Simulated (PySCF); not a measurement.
This PySCF input asks for the NMR shieldings of SMILES C#C[P@@](=O)([O-])C(F)(F)C(F)(F)F, [C4HF5O2P]-; the geometry comes from GFN2-xTB.

```python
import basis_set_exchange as bse
import numpy as np
from pyscf import gto, dft
from pyscf.prop import nmr

atoms = """
C     3.166300   -0.438463   -0.188452
C     2.087447   -0.059846    0.176362
P     0.545137    0.575812    0.852183
O     0.312996    0.059769    2.214447
O     0.343339    1.993018    0.491789
C    -0.559552   -0.451587   -0.336319
F    -0.673520   -1.762774    0.003714
F    -0.158876   -0.461764   -1.638224
C    -1.938452    0.180272   -0.274717
F    -2.278891    0.512177    0.966489
F    -2.020468    1.276631   -1.028295
F    -2.926445   -0.637352   -0.720169
H     4.096597   -0.785406   -0.536535
"""
names = dict.fromkeys(["C", "P", "O", "F", "H"], "pcSseg-1")
basis = {el: gto.basis.parse(bse.get_basis(n, elements=[el], fmt="nwchem")) for el, n in names.items()}
mol = gto.M(atom=atoms, basis=basis, charge=-1, verbose=0)
mf = dft.RKS(mol, xc="PBE0")
mf.grids.level = 2
mf.grids.alignment = dft.numint.BLKSIZE   # the property module wants whole blocks of grid points
mf.conv_tol = 1e-9
mf.kernel()

calc = nmr.RKS(mf)   # GIAO
C = mf.mo_coeff
Co = C[:, mf.mo_occ > 0]
resp = mf.gen_response(singlet=True, hermi=2)
def vind(x):   # induced exchange potential for any number of trial vectors
    d = np.einsum("pi,xij,qj->xpq", C, 2 * x.reshape(-1, C.shape[1], Co.shape[1]), Co, optimize=True)
    return np.einsum("xpq,pi,qj->xij", resp(d - d.transpose(0, 2, 1)), C, Co, optimize=True).ravel()
mo1, _ = nmr.rhf.solve_mo1(calc, with_cphf=vind)
sigma = calc.kernel(mo1)
for i, s in enumerate(sigma):   # ppm
    w = np.linalg.eigvalsh((s + s.T) / 2)
    print("%2d %-2s iso %8.1f  s11 %8.1f  s22 %8.1f  s33 %8.1f" % (i, mol.atom_pure_symbol(i), w.mean(), *w))
```

Task: What does it print?

Result: 
```
 0 C  iso    106.1  s11     32.1  s22     47.3  s33    239.1
 1 C  iso     92.1  s11    -15.4  s22     -3.5  s33    295.1
 2 P  iso    350.7  s11    217.5  s22    274.6  s33    560.1
 3 O  iso    156.9  s11     91.4  s22    166.7  s33    212.7
 4 O  iso    166.1  s11     96.3  s22    171.0  s33    231.0
 5 C  iso     65.6  s11     48.8  s22     72.0  s33     75.9
 6 F  iso    323.0  s11    220.7  s22    359.3  s33    389.0
 7 F  iso    325.0  s11    219.9  s22    360.2  s33    395.0
 8 C  iso     55.7  s11     51.4  s22     53.2  s33     62.6
 9 F  iso    258.8  s11    187.9  s22    263.2  s33    325.2
10 F  iso    257.2  s11    173.8  s22    266.2  s33    331.6
11 F  iso    267.7  s11    180.4  s22    260.0  s33    362.7
12 H  iso     30.3  s11     25.5  s22     25.8  s33     39.6
```

These numbers come from an equivalent density-fitted implementation of the same equations, which agrees with the script to about 0.01 ppm for H and up to a few tenths of a ppm for heavy atoms, so last digits may differ.

Task: Turn these shieldings into chemical shifts. Shifts are taken against calculated references (same method and geometry level): ¹³C (σ = 186.93 ppm), ¹H (σ = 31.72 ppm) against TMS; ³¹P (σ = 318.38 ppm) vs H3PO4; H2O for ¹⁷O (σ = 336.08 ppm); CFCl3 for ¹⁹F (σ = 170.95 ppm).

Result: Averaging equivalent atoms: C 8: 131.2; C 5: 121.4; C 1: 94.9; C 0: 80.8; P 2: -32.4; O 3: 179.1; O 4: 170.0; F 9/10/11: -90.3; F 6: -152.1; F 7: -154.1; H 12: 1.39 ppm. Unscaled 19F shifts against computed CFCl3 carry errors that often reach 10 to 50 ppm. Experimental scales use liquid or dissolved standards, which lie at an offset from isolated H2O (liquid H2O: subtract about 36 ppm) and H3PO4.

Size and cost of the density-fitted run: 216 basis functions, 50 s wall time on 1 thread of an Arm Neoverse V1, shared host; peak memory 0.94 GiB.
